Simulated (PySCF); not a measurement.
P2, triplet, at a GFN2-xTB geometry (a higher spin typed on purpose: for a closed-shell molecule this is an excited state); PySCF with HF/def2-SVPD, IEF-PCM(water).

PySCF was given this input:
```python
from pyscf import gto, scf, solvent

mol = gto.Mole()
mol.atom = '''
    P    -0.00000000   -0.00000000   -1.02175405
    P     0.00000000    0.00000000    1.02175405
'''
mol.basis = 'def2-svpd'
mol.spin = 2
mol.verbose = 4
mol.build()

mf = scf.UHF(mol)
mf = mf.PCM()
mf.with_solvent.method = 'IEF-PCM'
mf.with_solvent.eps = 78.3553
mf.kernel()
```

Q: Predict the main parts of the log of this PySCF run.

A: 
```
PySCF version 2.14.0

[INPUT] verbose = 4
[INPUT] num. atoms = 2
[INPUT] num. electrons = 30
[INPUT] charge = 0
[INPUT] spin (= nelec alpha-beta = 2S) = 2
[INPUT] symmetry False subgroup None
[INPUT] Mole.unit = angstrom
[INPUT] Symbol           X                Y                Z      unit          X                Y                Z       unit  Magmom
[INPUT]  1 P      0.000000000000   0.000000000000  -1.021754050000 AA    0.000000000000   0.000000000000  -1.930835321165 Bohr   0.0
[INPUT]  2 P      0.000000000000   0.000000000000   1.021754050000 AA    0.000000000000   0.000000000000   1.930835321165 Bohr   0.0

nuclear repulsion = 58.2649378571096
number of shells = 20
number of NR pGTOs = 84
number of NR cGTOs = 48
basis = def2-svpd
ecp = {}

******** <class 'pyscf.solvent._attach_solvent.PCMUHF'> ********
method = PCMUHF
initial guess = minao
damping factor = 0
level_shift factor = 0
DIIS = <class 'pyscf.scf.diis.CDIIS'>
diis_start_cycle = 1
diis_space = 8
diis_damp = 0
SCF conv_tol = 1e-09
SCF conv_tol_grad = None
SCF max_cycles = 50
direct_scf = True
direct_scf_tol = 1e-13
number electrons alpha = 16  beta = 14
******** <class 'pyscf.solvent.pcm.PCM'> (In testing) ********

WARN: PCM is an experimental feature. It is still in testing.
Features and APIs may be changed in the future.

lebedev_order = 29 (302 grids per sphere)
eps = 78.3553
frozen = False
Set gradient conv threshold to 3.16228e-05
PCM E_diel = -0.000245634555426054
Solvent Energy = -0.000245634555426054
init E= -681.017820100036

PCM E_diel = -0.00381674279040463
Solvent Energy = -0.00381674279040463
cycle= 1 E= -681.161372422458  delta_E= -0.144  |g|= 0.135  |ddm|= 1.27
PCM E_diel = -0.00244691889313171
Solvent Energy = -0.00244691889313171
cycle= 2 E= -681.182864134489  delta_E= -0.0215  |g|= 0.0498  |ddm|= 0.264
PCM E_diel = -0.00222546780206928
Solvent Energy = -0.00222546780206928
cycle= 3 E= -681.187170534555  delta_E= -0.00431  |g|= 0.0252  |ddm|= 0.119
PCM E_diel = -0.00179054236567024
Solvent Energy = -0.00179054236567024
cycle= 4 E= -681.190039680274  delta_E= -0.00287  |g|= 0.0162  |ddm|= 0.094
PCM E_diel = -0.00136739241908715
Solvent Energy = -0.00136739241908715
cycle= 5 E= -681.192433861678  delta_E= -0.00239  |g|= 0.0131  |ddm|= 0.0902
PCM E_diel = -0.000782621099656019
Solvent Energy = -0.000782621099656019
cycle= 6 E= -681.195737909833  delta_E= -0.0033  |g|= 0.00622  |ddm|= 0.196
PCM E_diel = -0.000743516262882569
Solvent Energy = -0.000743516262882569
cycle= 7 E= -681.195990090232  delta_E= -0.000252  |g|= 0.00339  |ddm|= 0.0312
PCM E_diel = -0.000705849800593221
Solvent Energy = -0.000705849800593221
cycle= 8 E= -681.19618047866  delta_E= -0.00019  |g|= 0.00187  |ddm|= 0.0709
PCM E_diel = -0.000706050151168405
Solvent Energy = -0.000706050151168405
cycle= 9 E= -681.196186944854  delta_E= -6.47e-06  |g|= 0.000509  |ddm|= 0.00537
PCM E_diel = -0.000706198343234527
Solvent Energy = -0.000706198343234527
cycle= 10 E= -681.196187570513  delta_E= -6.26e-07  |g|= 6.44e-05  |ddm|= 0.00257
PCM E_diel = -0.000706228265178027
Solvent Energy = -0.000706228265178027
cycle= 11 E= -681.196187578853  delta_E= -8.34e-09  |g|= 1.38e-05  |ddm|= 0.000228
PCM E_diel = -0.00070622054509826
Solvent Energy = -0.00070622054509826
cycle= 12 E= -681.196187579318  delta_E= -4.65e-10  |g|= 2.6e-06  |ddm|= 5.6e-05
PCM E_diel = -0.000706217047151822
Solvent Energy = -0.000706217047151822
Extra cycle  E= -681.196187579328  delta_E= -1.01e-11  |g|= 1.21e-06  |ddm|= 4.44e-06
converged SCF energy = -681.196187579328  <S^2> = 2.0300824  2S+1 = 3.0199883
```
